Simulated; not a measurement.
Cost and result up the ladder for Si₄C₆ (10 atoms). The state is a singlet with charge 0. Geometry: PBE-D4/def2-SVP.

```xyz
10

Si    1.076   -2.166    0.846
Si    1.778    0.752    1.302
Si    0.757    2.117   -0.652
Si   -1.674    1.281   -1.472
C    -1.724    0.669    0.261
C    -1.398   -0.510    0.791
C     1.723   -0.578    0.012
C    -0.670   -1.523    0.212
C     0.752    0.263   -0.606
C    -0.620   -0.303   -0.696
```

The program on 4 threads of Arm Neoverse V2 on a shared host. Times are rough, and most runs start from the orbitals of an earlier one. No level here is sound enough to serve as a yardstick. Binding counts from free atoms at the same level (Si triplet, C triplet; other spins of the atoms weren't run), without zero-point energy or a counterpoise term.

LC-ωPBE has ω = 0.4 bohr⁻¹. Correlated methods freeze 26 core orbitals. The rows differ in basis, and correlated rows in double-zeta sets carry the largest basis error. Another isomer (singlet) lies 2.29 eV lower at PBE0-D4/def2-TZVP; other spin states weren't run for this one.

Correlated methods converge slowly with the basis, most of all in double-zeta sets.

| level | functions | wall time |
| --- | --- | --- |
| PBE-D4/def2-TZVP (with forces) | 334 | 6.5 s |
| LC-ωPBE/def2-TZVP | 334 | 7.5 s |
| PBE0-D4/def2-TZVP | 334 | 9.5 s |
| r2SCAN-D4/def2-TZVP | 334 | 10 s |
| CAM-B3LYP-D4/def2-TZVP | 334 | 14 s |
| CCSD(T)/def2-SVP | 156 | 26 s |

**Question.** Estimate what each level gives for the binding energy per atom (eV).

**Answer.** 
| level | binding energy per atom (eV) | remarks |
| --- | --- | --- |
| PBE-D4/def2-TZVP (with forces) | 5.09 | restricted SCF unstable in HF |
| LC-ωPBE/def2-TZVP | 4.61 | restricted SCF unstable in HF |
| PBE0-D4/def2-TZVP | 4.86 | restricted SCF unstable in HF |
| r2SCAN-D4/def2-TZVP | 4.80 | restricted SCF unstable in HF |
| CAM-B3LYP-D4/def2-TZVP | 4.59 | restricted SCF unstable in HF |
| CCSD(T)/def2-SVP | 4.40 | large T1 (0.025), restricted SCF unstable |
